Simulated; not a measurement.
# Molecular dynamics of F2GeH2

The input (input.yaml):

```yaml
crystal:
  periodic: [false, false, false]
  atoms:
    - { symbol: Ge, position_ang: [0.235598, 0.081923, -0.332623] }
    - { symbol: F, position_ang: [0.941347, -0.012886, 1.513601] }
    - { symbol: H, position_ang: [1.652441, -0.069066, 0.454397] }
    - { symbol: H, position_ang: [-0.807644, 1.214981, -0.309542] }
    - { symbol: F, position_ang: [-0.767043, -1.321052, -0.437932] }
basis:
  gaussian: { orbitals: def2-SVP }
hamiltonian:
  xc: { name: BHLYP }
  dispersion: d4
md:
  timestep: 0.5
  n_steps: 200
  ensemble: nve
  temperature: 100.0
  initial_velocities: maxwell_boltzmann
  seed: 11198
```

Command:

```bash
$ dft run input.yaml --threads 1 --pin off --max-ram 2048MiB --backend cpu --events-out ev --progress --plain --runs-dir out
```

It starts at the highest image of a converged band. Of that band: Neighbouring images differ by up to 2.1 eV, so the band resolves the path poorly. A vibrational analysis at the climbing image gives one clearly imaginary mode, 1559i cm⁻¹: a first-order saddle point.

Output, in part (step lines, the closing report, with atoms numbered from 0):

```
md step     0: t =     0.00 fs  T =   100.0 K  F+E_penalty+E_count = -61969.27180973 eV  E_kin = 0.038778 eV  conserved = -61969.23303173 eV  (26 SCF iters)
md step     1: t =     0.50 fs  T =    99.9 K  F+E_penalty+E_count = -61969.27177928 eV  E_kin = 0.038748 eV  conserved = -61969.23303088 eV  (25 SCF iters)
md step     2: t =     1.00 fs  T =    99.7 K  F+E_penalty+E_count = -61969.27167565 eV  E_kin = 0.038647 eV  conserved = -61969.23302871 eV  (25 SCF iters)
md step     3: t =     1.50 fs  T =    99.3 K  F+E_penalty+E_count = -61969.27153358 eV  E_kin = 0.038508 eV  conserved = -61969.23302517 eV  (26 SCF iters)
md step     4: t =     2.00 fs  T =    99.0 K  F+E_penalty+E_count = -61969.27140970 eV  E_kin = 0.038389 eV  conserved = -61969.23302024 eV  (26 SCF iters)
md step     5: t =     2.50 fs  T =    98.9 K  F+E_penalty+E_count = -61969.27138282 eV  E_kin = 0.038369 eV  conserved = -61969.23301387 eV  (26 SCF iters)
md step     6: t =     3.00 fs  T =    99.4 K  F+E_penalty+E_count = -61969.27155515 eV  E_kin = 0.038549 eV  conserved = -61969.23300590 eV  (26 SCF iters)
md step     7: t =     3.50 fs  T =   100.7 K  F+E_penalty+E_count = -61969.27205473 eV  E_kin = 0.039059 eV  conserved = -61969.23299606 eV  (26 SCF iters)
[... lines left out ...]
Total energy: -61971.13716976 eV, -2277.3972854431 hartree
Atom 0 at     0.276128     0.100961    -0.343653 Å, force    -0.162465    -0.037808     5.786155 eV/Å
Atom 1 at     0.706363    -0.081803     1.485559 Å, force     0.055820    -0.048055    -2.990604 eV/Å
Atom 2 at     1.394574    -0.014875    -1.299950 Å, force     0.527834    -0.419818    -0.663186 eV/Å
Atom 3 at    -0.100576     1.574721     0.097293 Å, force    -0.703659    -0.865258    -1.271106 eV/Å
Atom 4 at    -0.710836    -1.346877    -0.296227 Å, force     0.282471     1.370940    -0.861259 eV/Å
Dipole moment:     0.088625     0.443195    -0.778367 e Å
```

The steps, from the saved trajectory:

| time (fs) | T (K) | potential energy less start (eV) | conserved less start (meV/atom) |
| --- | --- | --- | --- |
| 0.0 | 100 | 0.000 | 0.00 |
| 3.0 | 99 | 0.000 | 0.01 |
| 6.0 | 138 | -0.015 | 0.03 |
| 9.0 | 412 | -0.121 | 0.11 |
| 12.0 | 1528 | -0.553 | 0.18 |
| 15.0 | 3971 | -1.502 | -0.15 |
| 18.0 | 6083 | -2.323 | -0.53 |
| 21.0 | 6143 | -2.345 | -0.35 |
| 24.0 | 5157 | -1.962 | -0.20 |
| 27.0 | 4113 | -1.557 | -0.20 |
| 30.0 | 2974 | -1.116 | -0.31 |
| 33.0 | 1361 | -0.489 | 0.04 |
| 36.0 | 1751 | -0.640 | -0.07 |
| 39.0 | 3552 | -1.341 | -0.41 |
| 42.0 | 4334 | -1.643 | -0.22 |
| 45.0 | 5083 | -1.933 | -0.16 |
| 48.0 | 6083 | -2.322 | -0.43 |
| 51.0 | 5635 | -2.148 | -0.38 |
| 54.0 | 3766 | -1.422 | -0.01 |
| 57.0 | 2447 | -0.910 | -0.02 |
| 60.0 | 1846 | -0.677 | 0.02 |
| 63.0 | 2057 | -0.759 | -0.06 |
| 66.0 | 2565 | -0.956 | -0.04 |
| 69.0 | 3142 | -1.181 | -0.28 |
| 72.0 | 3049 | -1.144 | -0.03 |
| 75.0 | 3589 | -1.353 | 0.06 |
| 78.0 | 5347 | -2.036 | -0.32 |
| 81.0 | 5894 | -2.250 | -0.67 |
| 84.0 | 4400 | -1.668 | -0.18 |
| 87.0 | 3315 | -1.248 | -0.22 |
| 90.0 | 2596 | -0.968 | -0.10 |
| 93.0 | 2817 | -1.055 | -0.20 |
| 96.0 | 3435 | -1.294 | -0.12 |
| 99.0 | 4666 | -1.773 | -0.49 |

All steps were run. The conserved energy stayed within 0.74 meV per atom of its start (net change -0.63 meV per atom), so the integration is sound. The kinetic energy rose, since the run started high on the potential surface and went downhill. A run of 0.1 ps of so small a system gives no equilibrium averages. The orbitals stay closed-shell, which can raise the energy where a bond breaks towards radicals; this wasn't checked here.

Between its relaxed ends the band would form F2–H3 and break Ge1–F2, Ge1–H3. These pairs go: F2–H3 1.28 → 2.87 Å, Ge1–F2 1.98 → 1.89 Å, Ge1–H3 1.63 → 1.48 Å. In the last frame they stand as before the step (other bonds may differ from the relaxed reactants and products). It ends as one piece, F2GeH2. Pairs count as bonded within 1.25 times the sum of covalent radii (0.12 Å more for H–H).

Last frame:

```xyz
5
Properties=species:S:1:pos:R:3
Ge 0.276 0.101 -0.344
F 0.706 -0.082 1.486
H 1.395 -0.015 -1.300
H -0.101 1.575 0.097
F -0.711 -1.347 -0.296
```

The run took 7.4 min on 1 thread of Arm Neoverse V1, with other jobs on the host, peak memory 0.13 GiB.
